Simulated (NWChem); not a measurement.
Species: GaH2OCl2F; SMILES of its parts O.[F][Ga]([Cl])[Cl]

```xyz
7

Ga    -0.1164    -0.0421     0.1619
F     -1.5844     0.0250     1.1371
Cl     1.0394     1.7699     0.0672
Cl     0.8150    -1.9436    -0.0847
O     -1.2992     0.3086    -1.4965
H     -1.0805     1.1718    -1.8795
H     -2.1843     0.3923    -1.1044
```
Atoms are numbered in this order, from 1.

Computed with NWChem. Medium grid unless said otherwise, to which SCAN and Minnesota functionals are sensitive. Coordinates come from a PBE0/def2-SVP optimisation.

### Question
Order these by “highest occupied level (eV)”, lowest first: B3LYP/def2-SVP; PBE/def2-SVP; r2SCAN0/def2-SVP; PBE0/def2-SVP; CAM-B3LYP/def2-SVP.

### Answer
CAM-B3LYP/def2-SVP (-10.12), r2SCAN0/def2-SVP (-9.13), PBE0/def2-SVP (-8.84), B3LYP/def2-SVP (-8.46), PBE/def2-SVP (-7.32)
